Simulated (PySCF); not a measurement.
Input for PySCF:
```python
from pyscf import gto, scf, mp

mol = gto.M(
    atom='''
C     0.020962   -0.291180   -1.196607
C     0.004407    0.004021    0.017111
H     0.107673   -0.539854   -2.209945
O    -0.032486    0.282851    1.160865
''',
    basis='pc-1',
    charge=0,
    spin=1,
    verbose=4,
)

mf = scf.UHF(mol)
mf.kernel()

pt = mp.MP2(mf, frozen=3)
pt.kernel()
print('E(MP2) = %.10f' % pt.e_tot)
```

Problem. What does this run give for the SCF-reference dipole moment, SCF-reference HOMO energy, nuclear repulsion energy, number of basis functions?

Solution. 
```
Item                             Result
---------------------------  ----------
SCF-reference dipole moment      2.28 D
SCF-reference HOMO energy     -10.21 eV
nuclear repulsion energy     52.9167 Eh
number of basis functions            47
```

These values belong to the state on which the SCF converged, which isn't shown to be the lowest. The HOMO is the highest occupied level of either spin, here a beta one. The geometry comes from GFN2-xTB and is nearly linear, whereas the ketenyl radical (HCCO) is bent at the CH carbon in its ground state, so the dipole moment and HOMO energy aren't those of its equilibrium structure.
